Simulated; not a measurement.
Atomisation energy of compounds of Ge, in kcal/mol, species as SMILES. Set-up: atomisation electronic, to ground-state atoms; non-relativistic; dispersion terms only where a functional's name holds one; open shells spin-unrestricted; six Cartesian d functions in 6-31G* and its kin unless marked 5d; frozen cores in correlated levels (noble-gas shells and the d and f shells of earlier blocks); no spin-orbit coupling. First-principles rows: single points at B3LYP-D3(BJ) geometries.

wB97M-V/def2-TZVPD is a level with limits of its own, not a measurement.

The rows were drawn at random among computed neutral closed-shell members with both values; the withheld row is one of them. Species whose geometry shows other bonds than their SMILES are left out. No case is left out for the size of its miss. Left out are saddle points of the reference geometry, anions that the best level run finds unbound, excited spin states, species near biochemistry, 298 K rows of species without real B3LYP wavenumbers, cases with under five habitual levels, runs that failed or that the program found above a lower state of the same kind, table entries that another table contradicts, and a share of species set aside by lot. Sets whose x spans too little, or whose line has r² under 0.6, are not shown. A multiple bond counts once.

```
species                                                bonds (x)  MP2/6-31G*  wB97M-V/def2-TZVPD  second minus first (y)
-----------------------------------------------------  ---------  -------------------  ---------------------------  ----------------------
[GeH2]([CH2]N)[CH2]N                                          14               1078.5                       1221.9                   143.4
[GeH]([F])([F])[F]                                             4                412.7                        417.9                     5.2
CC[O][GeH3]                                                   11                903.8                        995.6                    91.8
C[O][GeH]([O]C)[O]C [trimethoxygermane]                       16               1395.9                       1514.5                   118.6
[CH3][Ge]([CH3])([CH3])[F] [fluoro(trimethyl)germane]         13               1145.9                       1245.3                    99.4
[CH3][Ge]([CH3])([F])[F] [difluoro(dimethyl)germane]          10                924.8                        988.2                    63.4
```

Task: Fit the last column to a straight line in the number of bonds, and use it to estimate the value at wB97M-V/def2-TZVPD for [CH3][GeH2][CH3], which has 10 bonds and 805.2 kcal/mol at MP2/6-31G*.

Result: Means: x 11.333, y 86.967. Sums about the means: Sxx 87.333, Sxy 948.27. Slope b = Sxy/Sxx = 10.86, intercept a = mean y - b·mean x = -36.11; the rows scatter about the line by 14.77 (root mean square), r² = 0.89. A constant correction, the mean of y, would give 892.2 kcal/mol. Correction a + b·10 = 72.49 kcal/mol. Prediction for [CH3][GeH2][CH3]: 877.7 kcal/mol. The value at wB97M-V/def2-TZVPD is 896.5 kcal/mol, so the fit misses by -18.8 kcal/mol, against -91.3 kcal/mol without it. The fit is meant for species like these alone.
